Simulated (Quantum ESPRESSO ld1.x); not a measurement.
Cf80+, configuration [Ar]. Method: Dirac Kohn-Sham, LDA (Slater exchange, VWN5 correlation), spin-unpolarised, spherical densities, point nucleus; computed with ld1.x of Quantum ESPRESSO 7.5.

Spin-orbit splittings of the eigenvalues, e(l+1/2) - e(l-1/2), with zeta = 2 splitting/(2l+1) and mean radii in bohr:

[
 {"shell": "2p", "occ.": "6", "splitting (eV)": "5345", "zeta (eV)": "3564", "<r> j=l-1/2": "0.04070", "<r> j=l+1/2": "0.05153"},
 {"shell": "3p", "occ.": "6", "splitting (eV)": "1434", "zeta (eV)": "955.8", "<r> j=l-1/2": "0.1175", "<r> j=l+1/2": "0.1342"},
 {"shell": "3d", "occ.": "0", "splitting (eV)": "298.6", "zeta (eV)": "119.5", "<r> j=l-1/2": "0.1138", "<r> j=l+1/2": "0.1187"}
]

Timing: the calculation behind this took 0.61 s on one thread (processor not recorded).
